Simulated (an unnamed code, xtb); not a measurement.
One start relaxed at several levels (xtb for GFN2-xTB, else the unnamed code in def2-TZVP with def2 ECPs; the unnamed code runs restricted): [WF4(OH)]+, ligands placed rigidly round W1: square pyramidal.

```xyz
7

W     -0.3514     0.0859     0.1293
F      0.2092     1.2741     1.3800
F     -0.5618     1.1452    -1.3304
F     -2.1544     0.1445     0.3341
F     -0.3740    -1.4499     1.0573
O      1.1949    -0.4591    -0.5852
H      2.0375    -0.7408    -0.9853
```
Charge +1, spin multiplicity 1.

Bonds are judged by distance (1.2 times the sum of covalent radii, 1.32 for bridging hydrogen, 1.5 where pieces are held stiffly; atoms across a flat four-ring of two O, N, S or halogen bridges, and doubly bridged s-block atoms, are not joined).

| level | first stationary point | lowering from it (kcal/mol) | final structure | point group | F–W bonds (Å) | O–W bonds (Å) | O–H bonds (Å) | lowest mode (cm⁻¹) | rough cost (core-s, shared machine) |
|---|---|---|---|---|---|---|---|---|---|
| GFN2-xTB | minimum | 0.0 | same bonds, distorted trigonal bipyramidal, trans F/F | C2v | 1.805 to 1.813 | 1.800 | 0.984 | 74 | - |
| PBE | minimum | 0.0 | same bonds, trigonal bipyramidal, trans F/O | C3v | 1.812 to 1.836 | 1.817 | 0.979 | 109 | 100 |
| PBE0 | minimum | 0.0 | same bonds, trigonal bipyramidal, trans F/O | C3v | 1.790 to 1.814 | 1.793 | 0.969 | 113 | 300 |

Spin–orbit coupling is left out, which matters for heavy atoms.
